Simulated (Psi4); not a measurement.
Deprotonated methyl formate, [CH2-]OC=O (C₂H₃O₂, charge -1, singlet; not acetate), at the geometry of methyl formate with one methyl hydrogen taken away and nothing relaxed (a gas-phase anion, which may not be bound at this level).

Here is a job for Psi4.
```
memory 2 GB

molecule {
-1 1
C    -1.05528800   -0.06733800    0.00000000
O    -0.83509800   -1.26168100    0.00000000
O    -0.12407900    0.90336900    0.00000000
H    -2.05243900    0.39112600    0.00000000
C     1.23282000    0.41381500    0.00000000
H     1.41704200   -0.18964400    0.88939700
H     1.41704200   -0.18964400   -0.88939700
}

set {
  basis 6-311g**
}

energy('pbe0')
print_variables()
```

Problem. Predict the total energy from Psi4 with PBE0/6-311G**.

Solution. -228.188897 Ha

Problem. Estimate the nuclear repulsion energy that PBE0/6-311G** returns for this input.

Solution. 114.0817 Eh

Problem. Predict the number of basis functions from PBE0/6-311G**.

Solution. 90

A gas-phase anion may not be bound at this level; its values then depend on the basis.
